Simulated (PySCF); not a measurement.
Pa⁷⁸⁺: ionisation energy

Pa⁷⁸⁺ [Ne] 3s2 3p1 (2P) → Pa⁷⁹⁺ [Ne] 3s2 (1S), as a difference of total energies. All numbers are calculated (PySCF 2.14, the spin-free X2C one-electron Hamiltonian (Gaussian nucleus), in an uncontracted even-tempered set (16 s from 27 bohr⁻², ratio 2.5; 13 p from 35 bohr⁻², ratio 2.5; 4 d from 130 bohr⁻², ratio 2.7; 4 f from 200 bohr⁻², ratio 2.7)). Correlated levels: outer shells: 1s2 frozen; virtual orbitals above 40 to 60 times the deepest correlated orbital energy dropped. The calculations carry no spin-orbit coupling.

| method | ionisation energy (eV) |
| --- | --- |
| UHF | 10583.2 |
| LDA | 10584.1 |
| PBE | 10587.0 |
| PBE0 | 10586.3 |
| r2SCAN | 10586.3 |
| B97-3 | 10585.3 |
| MN15 | 10608.9 |
| MP2 (outer shells) | 10584.0 |
| SCS-MP2 (outer shells) | 10583.9 |

A first-order spin-orbit estimate (lowest level to lowest level, LS coupling) adds 590.2 eV.

Breit and QED terms and the two-electron picture change are absent.

First order in ζ underestimates the shift of j = l − 1/2 levels at high Z.

For comparison: 11290 ± 120 eV (theoretical estimate listed by NIST; NIST Atomic Spectra Database, ionization energies).
